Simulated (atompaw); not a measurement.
titanium (Ti) PAW (atompaw): all-electron and pseudo phase curves

| Property | Result |
| --- | --- |
| Element | Ti (Z = 22) |
| Generator | atompaw 4.2.0.5 |
| Type | PAW |
| Functional | LDA (PW92) |
| Relativity | scalar-relativistic |
| Frozen core | [Ne] 3s2 |
| Valence charge | 10 |
| Reference configuration | 3p6 3d2 4s2 4p0 |
| Partial waves | 4s (bound): rc 2.55 bohr; 4s channel at 0.9 Ry: rc 2.55 bohr; 3p (bound): rc 1.55 bohr; 4p (bound, empty): rc 2.55 bohr; 3d (bound): rc 2.55 bohr; 3d channel at 1.35 Ry: rc 2.55 bohr |
| Local potential | troulliermartins scheme with l = 3 at 1 Ry, radius 2.00 bohr |
| Core correction | smooth core density matched at 1.60 bohr |
| Augmentation charge | sinc compensation charge, radius 2.25 bohr; PAW radius 2.55 bohr; waves and projectors: custom polynom2 7 10 vanderbiltortho |

The phase is arctan(r·u′/u) with u = r·R(r), unwrapped; energies in Ry, scanned from -5 to 5 Ry. A pole is an energy at which the radial function vanishes at the test radius. The pseudo phase is shifted by a multiple of π to meet the all-electron one at the reference energy, and phase errors are pseudo minus all-electron; the curves can meet again beyond the range given. Levels narrower than the energy grid can be missing from the lists of poles. Where the grid stepped over a known ghost or core level, its pole and its step of π were put in at the level’s energy.

**Question.** For each channel, where are the poles, and over which energies does the pseudopotential scatter like the atom?

**Answer.**

```
channel  radius (bohr)  reference energy (Ry)  poles, all-electron      poles, pseudo  unbroken range about the reference energy with phases within 0.05 rad  phase error 1 Ry above the reference energy (rad)
      s           2.56                  -0.34          -4.54, 2.51        -0.65, 2.50                                                            -0.7 to 4.8                                             +0.000
      p           2.56                  -0.11          -2.78, 3.42  -2.78, 0.60, 4.95                                                              below 0.2                                             -2.395
      d           2.56                  -0.33          -0.02, 4.78              -0.02                                                              below 2.0                                             +0.003
```

Note: ghost state, extra bound levels that the all-electron valence spectrum of the same l lacks: s at -8.9 eV. A true bound ghost makes a file unfit for plane-wave use.

Phases in the s channel:

```tsv
E (Ry)	all-electron	pseudo
-5.00	1.350	1.381
-4.76	1.298	1.375
-4.52	-1.634	1.369
-4.28	-1.743	1.362
-4.04	-1.766	1.355
-3.80	-1.781	1.346
-3.56	-1.794	1.337
-3.32	-1.807	1.326
-3.08	-1.821	1.314
-2.84	-1.836	1.300
-2.60	-1.853	1.283
-2.36	-1.873	1.264
-2.12	-1.898	1.240
-1.88	-1.927	1.211
-1.64	-1.965	1.173
-1.40	-2.014	1.124
-1.16	-2.082	1.057
-0.92	-2.179	0.959
-0.68	-2.330	0.801
-0.44	-2.577	-2.577
-0.20	-2.982	-2.982
0.04	-3.502	-3.502
0.28	-3.927	-3.927
0.52	-4.191	-4.191
0.76	-4.351	-4.351
1.00	-4.454	-4.454
1.24	-4.526	-4.526
1.48	-4.579	-4.579
1.72	-4.620	-4.620
1.96	-4.654	-4.654
2.20	-4.682	-4.682
2.44	-4.706	-4.707
2.68	-4.728	-4.729
2.92	-4.748	-4.750
3.16	-4.768	-4.770
3.40	-4.787	-4.791
3.64	-4.806	-4.812
3.88	-4.826	-4.835
4.12	-4.847	-4.861
4.36	-4.871	-4.892
4.60	-4.897	-4.931
4.84	-4.929	-4.984
```

Timing: the atompaw run behind this took 3.3 s of wall time on one thread (processor not recorded).
